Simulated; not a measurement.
Gas-phase electronic energies from the program, PBE0-D4/def2-TZVP geometries. CCSD(T)/CBS is the MP2 limit (def2-TZVPP, def2-QZVPP) plus CCSD(T) − MP2 in def2-TZVPP, frozen cores. Elements past krypton have def2 core potentials. For Sb outer-core shells are correlated without core-valence functions, which leaves a few kJ/mol of doubt a bond. Each species was taken in one conformer, which may not be the lowest.

Consider the redistribution: `B[SiH](S)[SiH2]C` + `[CH3][SbH][SH]` → `C[SiH2][SbH][SH]` + `B[SiH](C)S`.

```
             level  ΔE (kJ/mol)
SCS-MP2/def2-TZVPP        -47.8
    CCSD/CBS(def2)        -49.3
```

Question: What does CCSD(T)/CBS give? (Best estimate.)

Answer: The calculation gave: -47.3 kJ/mol. The listed levels differ from it by -0.5, -2.0 kJ/mol.

Largest T1 diagnostic among the species: 0.013.

From PBE to PBE0 (25 % exact exchange), in def2-TZVPP and without D4, ΔE moves by −6.2 kJ/mol. In def2-TZVPP, CCSD(T) changes the Hartree–Fock value by +11.1 kJ/mol (the triples alone add +2.1 kJ/mol) and MP2 changes it by +5.3 kJ/mol.

CCSD(T)/CBS has its own doubt, a few kJ/mol and more with outer-core shells, so smaller differences from it don't rank the levels.

Wall-clock times of runs on species here (8 to 14 atoms): PBE0-D4/def2-TZVPP single point (4 runs), 2.3 to 8.5 s each; CCSD(T)/def2-TZVPP single point (4 runs), 57 s to 19 min each. They ran on 2 to 4 threads of various Arm Neoverse and Intel Xeon processors. The hosts were shared, so the times are rough. The program was a development build.
